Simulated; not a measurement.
Input (PBE0/def2-SVP):

Input:
```yaml
crystal:
  periodic: [false, false, false]
  atoms:
    - {symbol: Si, position_ang: [-0.96272697, 0.01639356, -0.05969868]}
    - {symbol: Cl, position_ang: [0.98761079, -0.01681728, 0.06124173]}
    - {symbol: H, position_ang: [-1.63462977, 1.31893689, -0.08644145]}
    - {symbol: H, position_ang: [-1.67657612, -1.26255284, -0.11888637]}
basis:
  gaussian:
    orbitals: def2-SVP
hamiltonian:
  xc: {name: PBE0}
total_charge: 1
```

Output:

```
WARN dft: RAYON_NUM_THREADS=1 ignored (pool sized by the plan → 1); use --threads N
Functional definition: PBE0
integrals: 0.01 GiB planned
428 factors; integrals over basis functions are off by at most 1.1e-3 eV
mean field: 0.11 GiB planned
mean field evaluation 1: about -20408.8645 eV, gradient 2.5e1 eV
mean field evaluation 2: about -20407.1976 eV, gradient 3.4e1 eV
mean field evaluation 4: about -20410.5720 eV, gradient 8.9e-1 eV
mean field evaluation 8: about -20410.5733 eV, gradient 2.0e-3 eV
mean field -20410.57334443 eV, -750.0747356243 hartree, gradient 4.9e-5 eV, S^2 0.000000; 0 other end points of the search recorded, 0 dependent functions left out
reference -20410.57336276 eV, -750.0747362979 hartree; 16, 16 occupied and 30, 30 virtual orbitals, 428 factors
Total energy: -20410.57336276 eV, -750.0747362979 hartree
```
